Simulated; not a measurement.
Reactions of C₂H₆Si (`C=C[SiH3]`).

Gas-phase electronic energies from the program, PBE0-D4/def2-TZVP geometries. CCSD(T)/CBS is the MP2 limit (def2-TZVPP, def2-QZVPP) plus CCSD(T) − MP2 in def2-TZVPP, frozen cores. This one scheme is used for every species. Functionals use def2-TZVPP. def2 core potentials past Kr. For Sn, Ti outer-core shells are correlated without core-valence functions, which leaves a few kJ/mol of doubt a bond. Scalar relativity is left out up to krypton. One conformer a species, not always the lowest.

```
                                                                                                                                                      reaction  MP2/CBS(def2) (kJ/mol)  r2SCAN-D4 (kJ/mol)  ωB97M-V (kJ/mol)  CCSD(T)/CBS(def2) (kJ/mol)
`C=C[SiH3]` + `CC[C@@]12[C@H]3[C@H]4[C@H]5[C@@H]1[Ti]4532([F])([O]C)[N](C)C` → `C[O][Ti]1234([F])([N](C)C)[C@@H]5[C@H]1[C@H]2[C@@]3([SiH3])[C@@H]54` + `C=CCC`                      -4                  -5                -3                          -4
                                                                                                                `C=C[SiH3]` + `N#CO` → `N#CO[SiH3]` + ethylene                     -95                 -89               -90                         -92
                                                                                                           `C=C[SiH3]` + `CB(F)BCl` → `CB([SiH3])BCl` + `C=CF`                     229                 202               215                         219
                                                                                                   `C=C[SiH3]` + `[SiH3]OB(S)Cl` → `C=C[SiH2]S` + `[SiH3]OBCl`                      -6                  -1                -4                          -5
                                                                                       `C=C[SiH3]` + `[OH][SnH]([F])[F]` → `[F][SnH]([F])[O][SiH3]` + ethylene                    -101                 -94               -97                        -101
                                                                                  `C=C[SiH3]` + `F[SiH](F)N[SiH](Cl)Cl` → `C=C[SiH2]N[SiH](Cl)Cl` + `F[SiH2]F`                      14                  22                20                          18
```

Largest T1 diagnostic: 0.021, for `C[O][Ti]1234([F])([N](C)C)[C@@H]5[C@H]1[C@H]2[C@@]3([SiH3])[C@@H]54`.

Wall times of runs on species here (4 to 32 atoms): PBE0-D4/def2-TZVPP single point (18 runs), 0.5 to 16 s each on 2 to 11 threads, plus one NVIDIA H100 GPU for 4 of the runs; wB97M-V/def2-TZVPP single point (18 runs), 2 to 19 s each on 2 to 11 threads, plus one NVIDIA H100 GPU for 4 of the runs; MP2/def2-QZVPP single point (14 runs), 3.2 to 32 s each on 2 to 11 threads, plus one NVIDIA H100 GPU for 4 of the runs; PBE0-D4/def2-TZVP vibrational analysis (13 runs), 4.1 s to 3.6 min each on 2 to 4 threads. They ran on various AMD EPYC and Arm Neoverse processors (where recorded). Some hosts and some GPUs were shared with other jobs. The program was a development build.
